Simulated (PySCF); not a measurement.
Molecule: `C[C@H]1C=CCC=C1C#N`, C₈H₉N.

Geometry (Å), atoms numbered from 1 in this order:
```xyz
18

C     1.8816    0.5069    0.5768
C     0.9164   -0.1179   -0.4433
C     0.4171   -1.4402    0.0581
C    -0.8118   -1.6447    0.4978
C    -1.8701   -0.5857    0.5135
C    -1.4709    0.6259   -0.2562
C    -0.2299    0.8291   -0.7008
C     0.0857    1.9894   -1.4410
N     0.3638    2.9231   -2.0471
H     2.7266   -0.1554    0.7501
H     1.3702    0.6724    1.5230
H     2.2535    1.4614    0.2103
H     1.4680   -0.2710   -1.3808
H     1.1454   -2.2389    0.0649
H    -1.1127   -2.6150    0.8672
H    -2.0897   -0.3005    1.5510
H    -2.8053   -0.9848    0.1045
H    -2.2467    1.3522   -0.4597
```

Frames of a GFN2-xTB Langevin trajectory at 400 K; GIAO PBE0/pcSseg-1 shieldings in PySCF, gas phase, non-relativistic; equivalent atoms averaged within each frame.

Shifts are taken against calculated references (same method and geometry level): ¹³C (186.93 ppm), ¹H (31.72 ppm) vs TMS; ¹⁵N (267.73 ppm) vs NH3. The references are static minima.

How do the shifts (ppm) fluctuate along the trajectory?

Answers


```csv
time (fs),C6,C3,C4,C7,C8,C2,C5,C1,N9,H18
250,150.1,143.3,129.2,126.4,122.8,45.0,37.3,18.4,306.6,6.64
425,151.5,135.3,136.7,133.2,130.6,48.2,27.5,15.6,329.5,6.93
625,147.3,150.0,131.3,126.8,126.0,42.8,30.1,24.2,331.9,6.71
800,152.0,150.6,139.4,136.2,124.3,38.9,34.4,25.9,314.0,7.29
1000,156.0,151.2,145.9,127.1,122.8,35.5,33.9,26.0,309.6,7.13
mean of frames,151.4,146.1,136.5,129.9,125.3,42.1,32.6,22.0,318.3,6.94
standard deviation,3.2,6.8,6.7,4.5,3.2,5.0,3.9,4.8,11.6,0.27
```

5 frames give an uncertainty of the mean of about the standard deviation over 2.2 at best, since frames this close in time may not be independent; classical motion lacks zero-point vibration, and the reference would need the same averaging.

Cost: 5 timed runs behind this (PBE0/pcSseg-1 NMR shielding; inputs of 18 atoms) needed 24 to 26 s of wall time each (median 25 s), on one thread of Arm Neoverse V2. The hosts were shared with other jobs, which can slow a run.
